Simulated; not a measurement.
A made-up structure of CH3FSi2, singlet:

```xyz
7
angstrom
C -1.0354 1.5078 -0.1672
Si -0.5210 0.1089 0.6806
Si 1.0862 -1.3078 -0.0837
F 0.6594 -2.8258 -0.3640
H -0.7253 1.7475 -1.1779
H -1.0251 -0.7624 1.6822
H 2.2663 -1.4407 0.8295
```

It is relaxed with PBE-D4/def2-SVP and then PBE0-D4/def2-TZVP. Atoms count as bonded within 1.22 times the sum of their covalent radii (H–H: 0.88 Å). The end point is not checked to be a true minimum.

Problem. Does its bonding change? (Judge from chemistry; the calculation decides.)

Solution. Computed: Yes. Formed: C1–Si3; broken: none.

Where it ends: The first stage lowers the energy by 3.78 eV in 26 steps. It ends as CH₃FSi₂ ([F][SiH]1[CH][SiH]1):
```xyz
7
angstrom
C -0.0337 0.5586 0.2990
Si -1.2213 -0.6819 0.1166
Si 0.9519 -0.9547 0.0933
F 1.8000 -1.5466 1.3139
H 0.1327 1.6148 0.4695
H -2.7102 -0.6942 0.1958
H 1.7857 -1.2685 -1.0884
```

Labels in which every atom is bracketed show which atoms are joined, not bond orders.

For scale, one of the runs: PBE0-D4/def2-TZVP relaxation, 154 basis functions, launched by `dft run in.yaml --threads 2 --pin off --events-out ev --progress --plain --max-ram 4352MiB`. The run took about 14 s on 2 CPU threads of an Intel Xeon Platinum 8488C (shared host).
